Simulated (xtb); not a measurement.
xtb input (GFN-FF):

```bash
xtb mol.xyz --gfnff --opt tight --chrg 0 --uhf 0
```
mol.xyz:
```
2

Pt    -0.00000000    -0.00000000    -0.11970532
C      0.00000000     0.00000000     1.55616920
```

Output:

```
           -------------------------------------------------
          |                Calculation Setup                |
           -------------------------------------------------

          ==================== Thresholds ====================
          CN  :   150.00000
          rep :   500.00000
          disp:  2500.00000
          HB1 :   250.00000
          HB2 :   450.00000

          Pauling EN used:
          Z : 6  EN :  2.55
          Z :78  EN :  2.20
          electric field strengths (au): 0.000

           -------------------------------------------------
          |           Force Field Initialization            |
           -------------------------------------------------

          distances ...
          ----------------------------------------
          generating topology and atomic info file ...
          pair mat ...
          computing topology distances matrix with Floyd-Warshall algo ...
          making topology EEQ charges ...
          #fragments for EEQ constrain: 1
          ----------------------------------------
          generating topology and atomic info file ...
          pair mat ...
          computing topology distances matrix with Floyd-Warshall algo ...
          making topology EEQ charges ...
          #fragments for EEQ constrain: 1
          rings ...
          # BATM   0
          # H in HB   0
          doing iterative Hueckel for 1 subsystem(s) ...

  atom   neighbors  erfCN metchar sp-hybrid imet pi  qest     coordinates
    1  Pt      1    0.98   0.00         2    2    0   0.172   -0.000000   -0.000000   -0.226210
    2  C       1    0.98   0.00         1    0    0  -0.172    0.000000    0.000000    2.940734

          #atoms :   2
          #bonds :   1
          #angl  :   0
          #tors  :   0
          #nmol  :   1
          #optfrag :   1
           -------------------------------------------------
          |                   G F N - F F                   |
          |          A general generic force-field          |
          |                  Version 1.0.3                  |
           -------------------------------------------------
          Number of HB bonds (bound hydrogen)     0
          Number of HB bonds (unbound hydrogen)   0
          Number of XB bonds                      0

 E+G (total)                   0 d,  0 h,  0 min,  0.000 sec
 distance/D3 list               ...        0 min,  0.000 sec (  1.117%)
 non bonded repulsion           ...        0 min,  0.000 sec ( 15.163%)
[...]

........................................................................
.............................. CYCLE    5 ..............................
........................................................................
     iter. time                 ...        0 min,  0.000 sec
 * total energy  :    -0.1292590 Eh     change       -0.1969921E-07 Eh
   gradient norm :     0.0000820 Eh/α   predicted    -0.2563131E-07 (  30.11%)
   displ. norm   :     0.0001496 α      lambda       -0.7308112E-08
   maximum displ.:     0.0001496 α      in ANC's #1, #1, #1, ...

   *** GEOMETRY OPTIMIZATION CONVERGED AFTER 5 ITERATIONS ***

------------------------------------------------------------------------
 total energy gain   :        -0.0014375 Eh       -0.9021 kcal/mol
 total RMSD          :         0.0491704 a0        0.0260 Å
 total power (kW/mol):        -0.7548430 (step)-2249.4300 (real)
------------------------------------------------------------------------

 ANCopt (total)                0 d,  0 h,  0 min,  0.002 sec
 optimizer setup                ...        0 min,  0.000 sec ( 11.244%)
 model hessian                  ...        0 min,  0.000 sec (  3.140%)
 ANC generation                 ...        0 min,  0.000 sec ( 16.972%)
 coordinate transformation      ...        0 min,  0.000 sec (  2.493%)
 single point calculation       ...        0 min,  0.000 sec ( 15.676%)
 optimization log               ...        0 min,  0.000 sec ( 15.230%)
 hessian update                 ...        0 min,  0.000 sec (  1.008%)
 rational function              ...        0 min,  0.000 sec ( 18.900%)

================
 final structure:
================
2
 xtb: 6.7.1
Pt           0.00000000000000        0.00000000000000       -0.14572516046582
C            0.00000000000000        0.00000000000000        1.58218904046582
Note: The following floating-point exceptions are signalling: IEEE_UNDERFLOW_FLAG IEEE_DENORMAL
normal termination of xtb

 Bond Distances (Angstroems)
 ---------------------------
Pt1-C2=1.7279        C2-Pt1=1.7279
 Pt C  Rav=1.7279 sigma=0.0000  Rmin=1.7279  Rmax=1.7279     1

 selected bond angles (degree)
 --------------------

 selected dihedral angles (degree)
 ---------------------------------

           -------------------------------------------------
          |                Final Singlepoint                |
           -------------------------------------------------
         :::::::::::::::::::::::::::::::::::::::::::::::::::::
         ::                     SUMMARY                     ::
         :::::::::::::::::::::::::::::::::::::::::::::::::::::
         :: total energy              -0.129258982103 Eh    ::
         :: gradient norm              0.000082020525 Eh/a0 ::
         ::.................................................::
         :: bond energy               -0.130554619770 Eh    ::
         :: angle energy               0.000000000000 Eh    ::
         :: torsion energy             0.000000000000 Eh    ::
         :: repulsion energy           0.012575550090 Eh    ::
         :: electrostat energy        -0.010812488359 Eh    ::
         :: dispersion energy         -0.000467424064 Eh    ::
         :: HB energy                  0.000000000000 Eh    ::
         :: XB energy                  0.000000000000 Eh    ::
         :: bonded atm energy          0.000000000000 Eh    ::
         :: external energy            0.000000000000 Eh    ::
         :: add. restraining           0.000000000000 Eh    ::
         :: total charge              -0.000000000000 e     ::
         :::::::::::::::::::::::::::::::::::::::::::::::::::::

           -------------------------------------------------
          |                Property Printout                |
           -------------------------------------------------

molecular dipole:
                 x           y           z       tot (Debye)
 q only:        0.000       0.000      -0.429       1.091
           -------------------------------------------------
          |                Geometry Summary                 |
           -------------------------------------------------

      molecular mass/u    :      207.0951928
   center of mass at/Å    :        0.0000000       0.0000000      -0.0455127
  moments of inertia/u·Å² :       -0.3759017E-58   0.3378055E+02   0.3378055E+02
rotational constants/cm⁻¹ :       -0.4484585E+60   0.4990337E+00   0.4990337E+00

 * 1 selected distances

     #   Z          #   Z                                           value/Å
     0   0          0   0                                         0.0000000 (max)

 * 0 distinct bonds (by element types)

   Z      Z             #   av. dist./Å        max./Å        min./Å

optimized geometry written to: xtbopt.xyz

           -------------------------------------------------
          | TOTAL ENERGY               -0.129258982103 Eh   |
          | GRADIENT NORM               0.000082020525 Eh/α |
           -------------------------------------------------
########################################################################
[WARNING] Runtime exception occurred
-1- gfnff_setup: Could not read topology file.
########################################################################

------------------------------------------------------------------------
------------------------------------------------------------------------
 total:
 SCF:
 ANC optimizer:
```
